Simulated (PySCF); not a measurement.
Electric properties by functional and basis

Butyl vinyl ether, C6H12O.
SMILES: `CCCCOC=C`

PySCF, dipoles from the SCF density, polarisabilities from static response with core orbitals frozen. Isolated species at its PBE0-D3(BJ)/def2-SVP geometry (one conformer only).

Problem. Compare the levels for these properties.

Solution. 

```
              level  μ (D)  α (Å³)  anisotropy (Å³)
      LDA/def2-SVPD  1.162   12.63             5.42
      PBE/def2-SVPD  1.136   12.44             5.32
    B3LYP/def2-SVPD  1.108   12.09             4.92
     PBE0/def2-SVPD  1.112   11.98             4.89
BHandHLYP/def2-SVPD  1.093   11.67             4.53
CAM-B3LYP/def2-SVPD  1.108   11.91             4.72
  wB97X-D/def2-SVPD  1.113   11.93             4.68
  LC-wPBE/def2-SVPD  1.115   11.62             4.56
       HF/def2-SVPD  1.073   11.30             4.03
        PBE0/6-31G*  1.025    9.95             4.96
       PBE0/6-31+G*  1.138   11.28             4.39
      PBE0/def2-SVP  1.037   10.36             4.83
   PBE0/aug-cc-pVDZ  1.113   12.36             5.01
     PBE0/def2-TZVP  1.061   11.70             4.99
```

The anisotropy is √(½[(α1 − α2)² + (α2 − α3)² + (α3 − α1)²]). The dipole runs from 1.02 D (PBE0/6-31G*) to 1.16 D (LDA/def2-SVPD). No reference polarisability is at hand; against PBE0 in the largest diffuse basis at hand (aug-cc-pVDZ) the other PBE0 rows deviate by 6-31G* -20%, 6-31+G* -9%, def2-SVP -16%, def2-SVPD -3%, def2-TZVP -5%. In one basis (def2-SVPD) the functionals order the polarisability from HF (lowest) to LDA (highest), a spread of 12%. With PBE0 the polarisability is 10.67 Å³ without diffuse functions (mean of 6-31G*, def2-SVP and def2-TZVP) and 11.87 Å³ with them (mean of 6-31+G*, def2-SVPD and aug-cc-pVDZ).

Time and hardware: 14 timed runs behind this (inputs of 19 atoms) took 21 s to 2.8 min of wall time each (median 98 s), on one thread (processor not recorded). For example: TDDFT PBE0/6-31G*, 21 s; TDDFT HF/def2-SVPD, 51 s; TDDFT B3LYP/def2-SVPD, 87 s; TDDFT wB97X-D/def2-SVPD, 1.7 min; TDDFT PBE0/def2-SVPD, 2.3 min; TDDFT CAM-B3LYP/def2-SVPD, 2.8 min. This isn't a like-for-like benchmark.
